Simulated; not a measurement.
F3Sn (SMILES [F][Sn]([F])[F]), doublet, geometry from GFN2-xTB (such geometries of metal compounds can be far from the true shape) (the spin is typed, not shown lowest) (core potentials on Sn); HF/def2-SV(P) run with an electronic-structure code.

This input is right and runs as meant.

The input:
Input:
```yaml
crystal:
  periodic: [false, false, false]
  atoms:
    - {symbol: Sn, position_ang: [-0.02532466, 0.04533796, 0.10871975]}
    - {symbol: F, position_ang: [-1.77259530, -1.24148966, -0.14244721]}
    - {symbol: F, position_ang: [0.03289875, 1.90593521, -1.03441314]}
    - {symbol: F, position_ang: [1.88038911, -0.91632313, 0.57286175]}
basis:
  gaussian:
    orbitals: def2-SV_P_.json
hamiltonian:
  xc: hf
magnetization: {spin_polarized: true, initial_magnetization: 1}
```
The basis file holds def2-SV(P) in the JSON format of the Basis Set Exchange.

It converges to -511.37893 Eh.

Edit:
Input:
```diff
   gaussian:
-    orbitals: def2-SV_P_.json
+  orbitals: def2-SV_P_.json
 hamiltonian:
```

Question: What does the program do after this edit?

Answer: The block under gaussian lost its indent. The program stops before any SCF cycle: `Error: YAML parse error: error: line 9 column 11: 'gaussian:' is empty; name the basis at 'orbitals', or remove the key`.

Edit:
```diff
 magnetization: {spin_polarized: true, initial_magnetization: 1}
+total_charge: 0.5
```

Question: What happens when this is run?

Answer: The charge isn't a whole number. The program stops before any SCF cycle: `Error: invalid value for 'total_charge': a molecule in open space takes a whole number`.

Edit:
```diff
   atoms:
-    - {symbol: Sn, position_ang: [-0.02532466, 0.04533796, 0.10871975]}
+    - {symbol: Sn, position: [-0.02532466, 0.04533796, 0.10871975]}
```

Question: Predict the outcome of the edited job.

Answer: position was typed without its unit. The program stops before any SCF cycle: `Error: invalid value for 'crystal.atoms': an atom of a molecule in open space has symbol and position_ang alone`.

Edit:
```diff
 magnetization: {spin_polarized: true, initial_magnetization: 1}
+scf:
+  occupations: {method: fixed}
```

Question: What happens when this is run?

Answer: A plane-wave key was typed in a Gaussian-basis run. The program stops before any SCF cycle: `Error: invalid value for 'basis.gaussian': such a run doesn't read scf.occupations; remove what it names`.
